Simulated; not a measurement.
Cf60+, 38 electrons, occupied as [Kr] 4d2.

Calculated with a radial shooting solver on a logarithmic mesh with Libxc functionals: scalar-relativistic Kohn-Sham, r2SCAN, spin-polarised, spherical densities, finite nucleus; open shells are filled with parallel spins first (spin-orbit coupling, left out, can overturn this in heavy ions); meta-GGA in the generalised Kohn-Sham scheme; Fermi nuclear charge, rms radius 5.84 fm (estimated from 0.836 A^(1/3) + 0.57 fm).

Energy parts (hartree):
total: -29995.2333
kinetic: 36845.0060
electron-nucleus: -71727.4872
Hartree: 5273.4315
exchange-correlation: -386.1836

Orbitals (lengths in bohr, moments of r in powers of bohr; r(90%) holds 90 % of the orbital's charge):
\begin{tabular}{lrrrr}
orbital & occ. & eigenvalue (hartree) & <1/r> & r(90%) \\ \hline
1s up & 1 & -5113.047 & 138.0 & 0.0231 \\
1s down & 1 & -5113.047 & 138.0 & 0.0231 \\
2s up & 1 & -1084.949 & 32.63 & 0.0814 \\
2s down & 1 & -1084.762 & 32.64 & 0.0814 \\
2p up & 3 & -904.2952 & 26.23 & 0.0808 \\
2p down & 3 & -904.1335 & 26.23 & 0.0808 \\
3s up & 1 & -370.5134 & 12.12 & 0.195 \\
3s down & 1 & -370.4569 & 12.12 & 0.195 \\
3p up & 3 & -320.4285 & 10.35 & 0.205 \\
3p down & 3 & -320.3576 & 10.35 & 0.205 \\
3d up & 5 & -282.3626 & 9.514 & 0.192 \\
3d down & 5 & -282.2189 & 9.513 & 0.192 \\
4s up & 1 & -174.6541 & 5.797 & 0.377 \\
4s down & 1 & -174.1988 & 5.796 & 0.377 \\
4p up & 3 & -156.2708 & 5.145 & 0.401 \\
4p down & 3 & -155.8237 & 5.142 & 0.401 \\
4d up & 2 & -140.9958 & 4.773 & 0.405 \\
4d down & 0 & -140.5407 & 4.773 & 0.405 \\
\end{tabular}

The highest occupied level is 4d up at -3836.7 eV. For comparison, the ionisation energy in NIST's Atomic Spectra Database is 3915 eV (theoretical). In exact Kohn-Sham theory the highest level is minus the ionisation energy, but local and semilocal functionals leave it too shallow, through self-interaction and a potential that decays too fast; potentials with the right tail come closer. The density falls to 0.001 e/bohr^3 at r = 0.76 bohr.

The calculation behind this took 0.17 s of wall time on one thread (processor not recorded).
